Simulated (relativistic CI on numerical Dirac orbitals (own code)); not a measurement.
## Inner-shell lines of Mn XV

These numbers are calculated, not measured: Dirac-Coulomb-Breit CI, orbitals from a KLI potential per configuration, model QED (radiative potential, 1s self-energy scaled to tabulated hydrogen-like ionisation energies), unscaled Slater integrals (own radial code, finite nucleus).

CI space (outside the closed core 1s2 2s2): 2p6 3s, 2p5 3s2, 2p5 3s 3d, 2p5 3s 4s, 2p5 3s 3p, 2p6 3p, 2p5 3p 4s. Levels of other configurations are missing.

The table holds the strongest lines. The upper levels have an inner-shell vacancy. Auger decay, open to those above the ionisation limit, is not computed, and radiative decays to configurations outside the model are missing too. Absolute energies can be off by a few tenths of a per cent, and with unscaled integrals term splittings come out 10 to 25 % too wide, so close lines can change order. LS names give the leading component, which can be well under half, for lower levels too. Brackets number the levels in order of energy.

| λ (Å) | Upper | Lower | A (s⁻¹) | gA (s⁻¹) |
| --- | --- | --- | --- | --- |
| 19.493 | 2p5 3s 3p 4D_3/2 [9] | 2p6 3p 2P°_1/2 [2] | 2.93e+11 | 1.17e+12 |
| 19.4735 | 2p5 3s 3p 4P_5/2 [11] | 2p6 3p 2P°_3/2 [3] | 2.08e+11 | 1.25e+12 |
| 19.4689 | 2p5 3s 3p 2D_3/2 [12] | 2p6 3p 2P°_3/2 [3] | 3.66e+11 | 1.46e+12 |
| 19.3813 | 2p5 3s 3p 4P_1/2 [13] | 2p6 3p 2P°_3/2 [3] | 4.05e+11 | 8.10e+11 |
| 19.2544 | 2p5 3s2 2P°_3/2 [4] | 2p6 3s 2S_1/2 [1] | 6.38e+11 | 2.55e+12 |
| 19.1961 | 2p5 3s 3p 2P_3/2 [16] | 2p6 3p 2P°_3/2 [3] | 2.32e+11 | 9.28e+11 |
| 19.1776 | 2p5 3s 3p 4D_3/2 [15] | 2p6 3p 2P°_1/2 [2] | 2.74e+11 | 1.10e+12 |
| 19.1774 | 2p5 3s 3p 2D_5/2 [18] | 2p6 3p 2P°_3/2 [3] | 3.24e+11 | 1.94e+12 |
| 19.1288 | 2p5 3s 3p 2S_1/2 [17] | 2p6 3p 2P°_1/2 [2] | 3.80e+11 | 7.60e+11 |
| 19.0832 | 2p5 3s 3p 2D_5/2 [19] | 2p6 3p 2P°_3/2 [3] | 3.17e+11 | 1.90e+12 |
| 18.9464 | 2p5 3s2 2P°_1/2 [5] | 2p6 3s 2S_1/2 [1] | 6.55e+11 | 1.31e+12 |
| 18.768 | 2p5 3s 3p 2D_3/2 [22] | 2p6 3p 2P°_3/2 [3] | 1.82e+11 | 7.27e+11 |
| 17.2058 | 2p5 3s 3d 2P°_3/2 [34] | 2p6 3s 2S_1/2 [1] | 8.51e+11 | 3.40e+12 |
| 17.1204 | 2p5 3s 3d 4D°_1/2 [36] | 2p6 3s 2S_1/2 [1] | 2.45e+12 | 4.90e+12 |
| 17.0943 | 2p5 3s 3d 4D°_3/2 [38] | 2p6 3s 2S_1/2 [1] | 1.85e+12 | 7.41e+12 |
| 17.0442 | 2p5 3s 3d 2D°_3/2 [40] | 2p6 3s 2S_1/2 [1] | 3.13e+11 | 1.25e+12 |
| 16.9401 | 2p5 3s 3d 2D°_3/2 [43] | 2p6 3s 2S_1/2 [1] | 4.29e+12 | 1.72e+13 |
| 16.8228 | 2p5 3s 3d 2P°_1/2 [45] | 2p6 3s 2S_1/2 [1] | 2.17e+13 | 4.34e+13 |
| 16.7895 | 2p5 3s 3d 2P°_3/2 [46] | 2p6 3s 2S_1/2 [1] | 1.71e+13 | 6.85e+13 |
| 14.501 | 2p5 3p 4s 2D_5/2 [60] | 2p6 3p 2P°_3/2 [3] | 1.94e+11 | 1.16e+12 |

The calculation behind this took 0.27 s (wall time) on one thread (processor not recorded).
